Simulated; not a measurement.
Isolated molecules relaxed with PBE0-D4/def2-TZVP; ΔE leaves out vibrations. CCSD(T)/CBS adds triple-zeta CCSD(T) − MP2 to the extrapolated MP2 energy (def2 sets, frozen cores). This one scheme is used for every species. Functionals use def2-TZVPP. B3LYP here is the variant with VWN-RPA as its local correlation; programs differ in this. HSE06 is defined as in plane-wave codes. Each species was taken in one conformer, which may not be the lowest.

Consider the formal exchange of groups at a B–S bond: `FB(F)S` + `NC(=O)C=O` → `O=CB(F)F` + `NC(=O)S`.

`FB(F)S`:

```xyz
5

F    -1.301    1.239    0.025
B    -0.407    0.288    0.203
F    -0.380   -0.334    1.366
S     0.725   -0.115   -1.139
H     1.362   -1.078   -0.455
```

`NC(=O)C=O`:

Cartesian coordinates in Å:
```
N -0.884 -0.541 -0.624
C -0.267 0.519 -0.081
O -0.632 1.673 -0.121
C 1.025 0.156 0.649
O 1.443 -0.964 0.728
H -0.474 -1.454 -0.517
H -1.744 -0.421 -1.128
H 1.533 1.031 1.095
```

`O=CB(F)F`:

Z-matrix (Å, degrees):
```
C
B 1 1.607
O 1 1.205 2 121.7
H 1 1.113 2 118.2 3 180.0
F 2 1.314 1 119.8 3 -179.8
F 2 1.307 1 121.2 3 0.2
```

`NC(=O)S`:

Z-matrix (Å, degrees):
```
N
C 1 1.357
H 1 1.003 2 121.6
H 1 1.007 2 115.9 3 155.6
O 2 1.202 1 124.3 3 -164.2
S 2 1.794 1 116.6 3 17.0
H 6 1.343 2 98.6 1 5.4
```

```json
{"level": "LDA (SPW92)", "ΔE (kcal/mol)": "27.3", "difference from CCSD(T)/CBS": "1.9"}
{"level": "PBE-D4", "ΔE (kcal/mol)": "25.1", "difference from CCSD(T)/CBS": "-0.3"}
{"level": "revPBE-D4", "ΔE (kcal/mol)": "24.4", "difference from CCSD(T)/CBS": "-1.0"}
{"level": "BLYP-D4", "ΔE (kcal/mol)": "23.9", "difference from CCSD(T)/CBS": "-1.5"}
{"level": "r2SCAN-D4", "ΔE (kcal/mol)": "26.3", "difference from CCSD(T)/CBS": "0.9"}
{"level": "B97M-V", "ΔE (kcal/mol)": "26.7", "difference from CCSD(T)/CBS": "1.3"}
{"level": "PBE0-D4", "ΔE (kcal/mol)": "26.1", "difference from CCSD(T)/CBS": "0.7"}
{"level": "B3LYP-D4", "ΔE (kcal/mol)": "25.0", "difference from CCSD(T)/CBS": "-0.4"}
{"level": "r2SCANh-D4", "ΔE (kcal/mol)": "26.6", "difference from CCSD(T)/CBS": "1.2"}
{"level": "r2SCAN0-D4", "ΔE (kcal/mol)": "26.9", "difference from CCSD(T)/CBS": "1.5"}
{"level": "HSE06-D4", "ΔE (kcal/mol)": "26.1", "difference from CCSD(T)/CBS": "0.7"}
{"level": "BHLYP-D4", "ΔE (kcal/mol)": "26.1", "difference from CCSD(T)/CBS": "0.7"}
{"level": "CAM-B3LYP-D4", "ΔE (kcal/mol)": "25.9", "difference from CCSD(T)/CBS": "0.5"}
{"level": "ωB97X-V", "ΔE (kcal/mol)": "26.0", "difference from CCSD(T)/CBS": "0.6"}
{"level": "ωB97M-V", "ΔE (kcal/mol)": "25.8", "difference from CCSD(T)/CBS": "0.4"}
{"level": "B2PLYP", "ΔE (kcal/mol)": "25.6", "difference from CCSD(T)/CBS": "0.2"}
{"level": "PBE-QIDH", "ΔE (kcal/mol)": "26.9", "difference from CCSD(T)/CBS": "1.5"}
{"level": "PBE", "ΔE (kcal/mol)": "25.1", "difference from CCSD(T)/CBS": "-0.3"}
{"level": "BLYP", "ΔE (kcal/mol)": "23.9", "difference from CCSD(T)/CBS": "-1.5"}
{"level": "r2SCAN", "ΔE (kcal/mol)": "26.3", "difference from CCSD(T)/CBS": "0.9"}
{"level": "PBE0", "ΔE (kcal/mol)": "26.2", "difference from CCSD(T)/CBS": "0.8"}
{"level": "B3LYP", "ΔE (kcal/mol)": "25.1", "difference from CCSD(T)/CBS": "-0.3"}
{"level": "r2SCANh", "ΔE (kcal/mol)": "26.6", "difference from CCSD(T)/CBS": "1.2"}
{"level": "r2SCAN0", "ΔE (kcal/mol)": "26.9", "difference from CCSD(T)/CBS": "1.5"}
{"level": "BHLYP", "ΔE (kcal/mol)": "26.2", "difference from CCSD(T)/CBS": "0.8"}
{"level": "CAM-B3LYP", "ΔE (kcal/mol)": "26.0", "difference from CCSD(T)/CBS": "0.6"}
{"level": "LC-ωPBE", "ΔE (kcal/mol)": "26.6", "difference from CCSD(T)/CBS": "1.2"}
{"level": "RPA@PBE/def2-TZVPP", "ΔE (kcal/mol)": "25.0", "difference from CCSD(T)/CBS": "-0.4"}
{"level": "HF/def2-SVP", "ΔE (kcal/mol)": "29.0", "difference from CCSD(T)/CBS": "3.6"}
{"level": "MP2/def2-SVP", "ΔE (kcal/mol)": "29.3", "difference from CCSD(T)/CBS": "3.9"}
{"level": "CCSD/def2-SVP", "ΔE (kcal/mol)": "28.5", "difference from CCSD(T)/CBS": "3.1"}
{"level": "CCSD(T)/def2-SVP", "ΔE (kcal/mol)": "28.5", "difference from CCSD(T)/CBS": "3.1"}
{"level": "HF/def2-TZVPP", "ΔE (kcal/mol)": "26.2", "difference from CCSD(T)/CBS": "0.8"}
{"level": "MP2/def2-TZVPP", "ΔE (kcal/mol)": "26.6", "difference from CCSD(T)/CBS": "1.2"}
{"level": "CCSD/def2-TZVPP", "ΔE (kcal/mol)": "26.0", "difference from CCSD(T)/CBS": "0.6"}
{"level": "CCSD(T)/def2-TZVPP", "ΔE (kcal/mol)": "26.0", "difference from CCSD(T)/CBS": "0.6"}
{"level": "HF/def2-QZVPP", "ΔE (kcal/mol)": "25.9", "difference from CCSD(T)/CBS": "0.5"}
{"level": "MP2/def2-QZVPP", "ΔE (kcal/mol)": "26.2", "difference from CCSD(T)/CBS": "0.8"}
{"level": "SCS-MP2/def2-QZVPP", "ΔE (kcal/mol)": "25.5", "difference from CCSD(T)/CBS": "0.1"}
{"level": "HF/CBS(def2)", "ΔE (kcal/mol)": "25.9", "difference from CCSD(T)/CBS": "0.5"}
{"level": "CCSD(T)/CBS", "ΔE (kcal/mol)": "25.4", "difference from CCSD(T)/CBS": "0"}
```

Task: What do rigid-rotor, harmonic-oscillator terms from PBE0-D4/def2-TZVP frequencies (298.15 K, 1 bar) make of the CCSD(T)/CBS value? (An estimate is asked.)

Result: The calculation gave: ΔZPE = -0.9 kcal/mol, ΔH = +24.9 kcal/mol, ΔS = 15 J/(mol·K), ΔG = +23.8 kcal/mol.

Largest T1 diagnostic among the species: 0.016.

From BLYP to BHLYP (50 % exact exchange), in def2-TZVPP and without D4, ΔE moves by +2.2 kcal/mol. Leaving LDA and LC-ωPBE aside and taking each functional with its dispersion term where it has one, the values spread over 3.1 kcal/mol, from BLYP-D4 to r2SCAN0-D4. LDA lies +2.2 kcal/mol from PBE without D4. At CCSD(T), def2-SVP lies +3.1 kcal/mol from the extrapolated value and def2-TZVPP +0.6 kcal/mol.

CCSD(T)/CBS has its own doubt, a few kJ/mol and more with outer-core shells, so smaller differences from it don't rank the levels.

Wall times of runs on species here (5 to 8 atoms): BLYP-D4/def2-TZVPP single point (4 runs), 0.7 to 2.3 s each; LC-wPBE/def2-TZVPP single point (4 runs), 0.9 to 2.9 s each; B3LYP-D4/def2-TZVPP single point (4 runs), 1.1 to 3.9 s each; r2SCANh-D4/def2-TZVPP single point (4 runs), 1.4 to 5 s each; wB97M-V/def2-TZVPP single point (4 runs), 3 to 12 s each; PBE0-D4/def2-TZVP vibrational analysis (4 runs), 29 s to 2 min each. They ran on 2 threads of various AMD EPYC and Arm Neoverse processors. The hosts were shared with other jobs. The program was a development build.
